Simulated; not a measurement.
Valence configurations of Lr2+ (all share [Rn]). Calculated with a radial shooting solver on a logarithmic mesh with Libxc functionals: Dirac Kohn-Sham, PBE, spin-unpolarised, spherical densities, finite nucleus; open shells fill j = l - 1/2 first; Fermi nuclear charge, rms radius 5.95 fm (estimated from 0.836 A^(1/3) + 0.57 fm). Energies are relative to 5f14 7s1; eigenvalues in eV.

[
 {"valence": "5f14 7s1", "E (eV)": "0.000", "e(5f5/2)": "-29.405", "e(5f7/2)": "-26.745", "e(6d3/2)": "-", "e(7p1/2)": "-", "e(7s1/2)": "-18.211"},
 {"valence": "5f14 6d1", "E (eV)": "2.229", "e(5f5/2)": "-27.608", "e(5f7/2)": "-24.953", "e(6d3/2)": "-14.993", "e(7p1/2)": "-", "e(7s1/2)": "-"},
 {"valence": "5f13.5 7s1.5", "E (eV)": "4.896", "e(5f5/2)": "-32.914", "e(5f7/2)": "-30.195", "e(6d3/2)": "-", "e(7p1/2)": "-", "e(7s1/2)": "-19.125"},
 {"valence": "5f13.5 7s1 7p0.5", "E (eV)": "7.499", "e(5f5/2)": "-33.467", "e(5f7/2)": "-30.747", "e(6d3/2)": "-", "e(7p1/2)": "-14.222", "e(7s1/2)": "-19.443"},
 {"valence": "5f13.5 7s0.5 7p1", "E (eV)": "10.117", "e(5f5/2)": "-34.013", "e(5f7/2)": "-31.292", "e(6d3/2)": "-", "e(7p1/2)": "-14.504", "e(7s1/2)": "-19.756"},
 {"valence": "5f13 7s2", "E (eV)": "11.089", "e(5f5/2)": "-36.520", "e(5f7/2)": "-33.743", "e(6d3/2)": "-", "e(7p1/2)": "-", "e(7s1/2)": "-20.024"},
 {"valence": "5f13 6d1 7s1", "E (eV)": "12.272", "e(5f5/2)": "-34.472", "e(5f7/2)": "-31.702", "e(6d3/2)": "-17.726", "e(7p1/2)": "-", "e(7s1/2)": "-19.108"},
 {"valence": "5f13 6d1 7p1", "E (eV)": "17.532", "e(5f5/2)": "-35.552", "e(5f7/2)": "-32.779", "e(6d3/2)": "-18.543", "e(7p1/2)": "-14.440", "e(7s1/2)": "-"},
 {"valence": "5f12 7s2 7p1", "E (eV)": "33.501", "e(5f5/2)": "-45.016", "e(5f7/2)": "-42.119", "e(6d3/2)": "-", "e(7p1/2)": "-16.372", "e(7s1/2)": "-22.325"},
 {"valence": "5f12 7s1 7p2", "E (eV)": "39.485", "e(5f5/2)": "-46.030", "e(5f7/2)": "-43.130", "e(6d3/2)": "-", "e(7p1/2)": "-16.857", "e(7s1/2)": "-22.871"}
]

NIST lists [Rn] 5f14 7s1 as the ground configuration; this level of theory agrees among the configurations tried. The energies are those of spherical spin-averaged densities, not of single terms.

Run times: 10 timed runs behind this needed 0.2 to 0.23 s of wall time each (median 0.22 s), on one thread (processor not recorded).
